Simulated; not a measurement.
C₄H₁₁O₂, charge +3, singlet, at the geometry of the source list (a state made from the parent by changing its charge); B3LYP/STO-3G.

Input for the program:
Input:
```yaml
crystal:
  periodic: [false, false, false]
  atoms:
    - {symbol: C, position_ang: [1.93060000, -0.08730000, -1.56730000]}
    - {symbol: O, position_ang: [0.63350000, -0.01390000, -0.97590000]}
    - {symbol: C, position_ang: [0.57850000, 0.56490000, 0.32720000]}
    - {symbol: C, position_ang: [-0.59750000, -0.16080000, 1.02790000]}
    - {symbol: C, position_ang: [-1.92710000, 0.53040000, 0.81500000]}
    - {symbol: O, position_ang: [-0.59460000, -1.47940000, 0.39330000]}
    - {symbol: H, position_ang: [2.62190000, -0.64650000, -0.93340000]}
    - {symbol: H, position_ang: [1.80380000, -0.59500000, -2.52060000]}
    - {symbol: H, position_ang: [2.31800000, 0.91650000, -1.74010000]}
    - {symbol: H, position_ang: [0.39530000, 1.63880000, 0.26010000]}
    - {symbol: H, position_ang: [1.51860000, 0.39250000, 0.85960000]}
    - {symbol: H, position_ang: [-0.39250000, -0.30930000, 2.09050000]}
    - {symbol: H, position_ang: [-2.10730000, 0.71080000, -0.24240000]}
    - {symbol: H, position_ang: [-1.92870000, 1.48670000, 1.32630000]}
    - {symbol: H, position_ang: [-2.74270000, -0.05820000, 1.22640000]}
    - {symbol: H, position_ang: [-1.50240000, -1.75090000, 0.16710000]}
    - {symbol: H, position_ang: [-0.00750000, -1.13950000, -0.51360000]}
basis:
  gaussian:
    orbitals: STO-3G
hamiltonian:
  xc: b3lyp
total_charge: 3
```

It wrote (shortened):

```
Functional definition: B3LYP
592 factors; integrals over basis functions are off by at most 5.5e-5 eV
mean field evaluation 1: about -8257.4592 eV, gradient 5.1e1 eV
mean field evaluation 2: about -8232.1756 eV, gradient 1.0e2 eV
mean field evaluation 4: about -8262.6061 eV, gradient 3.9e1 eV
mean field evaluation 8: about -8270.7022 eV, gradient 7.9e0 eV
mean field evaluation 16: about -8270.9035 eV, gradient 7.1e-5 eV
mean field -8270.90351678 eV, -303.9500980219 hartree, gradient 1.4e-5 eV, S^2 0.000000; 0 other end points of the search recorded, 0 dependent functions left out
reference -8270.90377303 eV, -303.9501074389 hartree; 24, 24 occupied and 17, 17 virtual orbitals, 592 factors
Total energy: -8270.90377303 eV, -303.9501074389 hartree
```
